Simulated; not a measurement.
The thorium ion Th3+, configuration [Hg] 5f1 6p5.5 7p0.5 (fractional occupations, a model configuration). All-electron calculation, Dirac Kohn-Sham, BP86, spin-unpolarised, spherical densities, point nucleus; open shells fill j = l - 1/2 first. Program: a radial shooting solver on a logarithmic mesh with Libxc functionals.

Unscreened Slater integrals over Kohn-Sham orbitals (hartree). Large and small components are both included. Empty in this configuration: 5f7/2.

F0(7p1/2,7p1/2): 0.23276
F0(7p1/2,5f5/2): 0.29090
G2(7p1/2,5f5/2): 0.022929
F0(7p1/2,6p3/2): 0.28236
G2(7p1/2,6p3/2): 0.024341
F0(7p1/2,6p1/2): 0.28691
G0(7p1/2,6p1/2): 0.015592
F0(7p1/2,5f7/2): 0.29014
G4(7p1/2,5f7/2): 0.021545
F0(5f5/2,5f5/2): 0.59326
F2(5f5/2,5f5/2): 0.29230
F4(5f5/2,5f5/2): 0.18872
F0(5f5/2,6p3/2): 0.51137
F2(5f5/2,6p3/2): 0.24024
G2(5f5/2,6p3/2): 0.17568
G4(5f5/2,6p3/2): 0.12768
F0(5f5/2,6p1/2): 0.54991
G2(5f5/2,6p1/2): 0.21577
F0(5f5/2,5f7/2): 0.58683
F2(5f5/2,5f7/2): 0.28895
F4(5f5/2,5f7/2): 0.18648
G2(5f5/2,5f7/2): 0.28872
G4(5f5/2,5f7/2): 0.18636
G6(5f5/2,5f7/2): 0.13589
F0(6p3/2,6p3/2): 0.46969
F2(6p3/2,6p3/2): 0.25851
F0(6p3/2,6p1/2): 0.49426
G2(6p3/2,6p1/2): 0.25887
F0(6p3/2,5f7/2): 0.50772
F2(6p3/2,5f7/2): 0.24084
G2(6p3/2,5f7/2): 0.17945
G4(6p3/2,5f7/2): 0.12990
F0(6p1/2,6p1/2): 0.52532
F0(6p1/2,5f7/2): 0.54528
G4(6p1/2,5f7/2): 0.15516
F0(5f7/2,5f7/2): 0.58061
F2(5f7/2,5f7/2): 0.28587
F4(5f7/2,5f7/2): 0.18445
F6(5f7/2,5f7/2): 0.13447

The calculation behind this needed 0.33 s of wall time on one thread (processor not recorded).
